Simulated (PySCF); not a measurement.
# LiAt and its ions

RHF-CCSD(T); Li def2-SVPD, At def2-SVPD with ECP60; scalar-relativistic core potentials (PySCF 2.14). Neutral (RHF): singlet (closed shell), Re = 2.529 Å, ωe = 443 cm⁻¹, De = 3.31 eV.

LiAt⁻ (UHF): doublet (σ ↑), Re = 2.717 Å, ωe = 310 cm⁻¹. The energies at the minima are -269.00501 hartree for LiAt and -269.03303 for LiAt⁻.

(1) Work out the adiabatic electron affinity, without and with harmonic zero-point energies (1 hartree = 27.2114 eV, 1 eV = 8065.5 cm⁻¹), and the change of the bond length.

Correlated steps freeze 4 core orbitals. Correlated levels converge slowly with the basis: in double zeta they bind strong bonds too weakly, by up to about 1 eV, and carry superposition errors of some tenths. Spin–orbit coupling is left out, which matters for elements this heavy, above all for dissociation energies. Where the molecule has an RHF reference, its open-shell atoms are computed with UHF. States were picked by a PBE0 search and need not be the measured ground states.

Neutral and ion stand on different kinds of reference determinant, which adds to the error of the difference.

## Answers

(1) At CCSD(T): 0.02802 hartree = 0.762 eV between the minima; the zero-point term (443.0 − 310.0)/2 cm⁻¹ = +0.008 eV makes it 0.771 eV. Re changes by +18.8 pm against the neutral. The electron enters a σ orbital, and the longer bond of the ion fits an antibonding orbital, or a change in how ionic the bond is.
